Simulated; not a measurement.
Reactions of CH7BSeSi (`B[Se][SiH2]C`).

Computed with an electronic-structure code on PBE0-D4/def2-TZVP structures; ΔE is electronic, products minus reactants. CBS: MP2 limit from def2 TZ/QZ plus the TZ coupled-cluster correction, frozen cores. This one scheme is used for every species. DFT in def2-TZVPP. B3LYP here is the variant with VWN-RPA as its local correlation; programs differ in this. For Ga, Se outer-core shells are correlated without core-valence functions, which leaves a few kJ/mol of doubt a bond. Scalar relativity is left out up to krypton. One conformer a species, not always the lowest. Close contacts that the SMILES don't draw, and that count in the energies: H···Al 1.94 Å in `B[Se][AlH][CH3]`.

| reaction | CCSD(T)/CBS(def2) (kJ/mol) |
| --- | --- |
| `B[Se][SiH2]C` + CH₄ → `C[SiH2][Se]C` + BH₃ | ? |
| `B[Se][SiH2]C` + ethane → `B[Se]CC` + `C[SiH3]` | 98 |
| `B[Se][SiH2]C` + `[SH][GaH2]` → `C[SiH2][S][GaH2]` + `B[SeH]` | -4 |
| `B[Se][SiH2]C` + `C=O` → `C[SiH2][Se]C=O` + BH₃ | 98 |
| `B[Se][SiH2]C` + `[CH3][AlH2]` → `B[Se][AlH][CH3]` + `C[SiH3]` | -71 |
| `B[Se][SiH2]C` + SiH₄ → `B[Se][SiH2][SiH3]` + CH₄ | -6 |
| `B[Se][SiH2]C` → `B[Se]C` + `[SiH2]` | 339 |
| `B[Se][SiH2]C` + H–F → `B[Se][SiH2]F` + CH₄ | -131 |
| `B[Se][SiH2]C` + `F[SiH3]` → `B[Se][SiH2]F` + `C[SiH3]` | ? |
| `B[Se][SiH2]C` + `OBCl` → `C[SiH2]B(O)Cl` + `B[SeH]` | ? |

(1) Fill in the missing values. (Estimate.)

Largest T1 diagnostic: 0.015, for `C=O`.

Results:

(1) Computed: `B[Se][SiH2]C` + CH₄ → `C[SiH2][Se]C` + BH₃: +152.6 kJ/mol; `B[Se][SiH2]C` + `F[SiH3]` → `B[Se][SiH2]F` + `C[SiH3]`: +2.1 kJ/mol; `B[Se][SiH2]C` + `OBCl` → `C[SiH2]B(O)Cl` + `B[SeH]`: +88.1 kJ/mol.

Wall times of runs on species here (2 to 12 atoms): PBE0-D4/def2-TZVPP single point (23 runs), 0.15 to 6.5 s each on 2 to 4 threads; PBE0-D4/def2-TZVP vibrational analysis (17 runs), 0.9 s to 3.3 min each on 2 to 4 threads, plus one NVIDIA H100 GPU for one of the runs. They ran on various AMD EPYC, Arm Neoverse and Intel Xeon processors (where recorded). Some hosts and some GPUs were shared, so the times are rough. The program was a development build.
